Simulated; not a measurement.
The nuclear charge of neutral moscovium is varied continuously with 115 electrons held in [Rn] 5f14 6d10 7s2 7p3 (a fixed model configuration). All-electron calculation, scalar-relativistic Kohn-Sham, SCAN, spin-unpolarised, spherical densities, finite nucleus; meta-GGA in the generalised Kohn-Sham scheme; Fermi nuclear charge, rms radius 6.1 fm (estimated from 0.836 A^(1/3) + 0.57 fm). Program: a radial shooting solver on a logarithmic mesh with Libxc functionals. By the Hellmann-Feynman theorem dE/dZ = E(electron-nucleus)/Z, the electronic potential at the nucleus (averaged over a nucleus of fixed radius). The scalar-relativistic energy here is not variational (the density holds large components alone), so the two differ by a part that grows with Z.

| Z | E (hartree) | E(electron-nucleus)/Z (hartree) | HOMO | e(HOMO) (eV) | <r> HOMO (bohr) |
|---|---|---|---|---|---|
| 114.75 | -50133.0171 | -1176.31 | 7p | -2.821 | 3.378 |
| 115 | -50434.1677 | -1181.91 | 7p | -4.490 | 3.226 |
| 115.25 | -50736.7841 | -1187.54 | 7p | -6.288 | 3.101 |
| 115.5 | -51040.8746 | -1193.20 | 7p | -8.200 | 2.993 |
| 115.75 | -51346.4487 | -1198.90 | 7p | -10.215 | 2.899 |
| 116 | -51653.5152 | -1204.64 | 7p | -12.327 | 2.816 |

The central difference of E at Z = 115 is -1207.534 hartree, to compare with the third column; the second derivative is -23.5 hartree.

Time and hardware: 6 timed runs behind this took 0.2 s of wall time each, on one thread (processor not recorded).
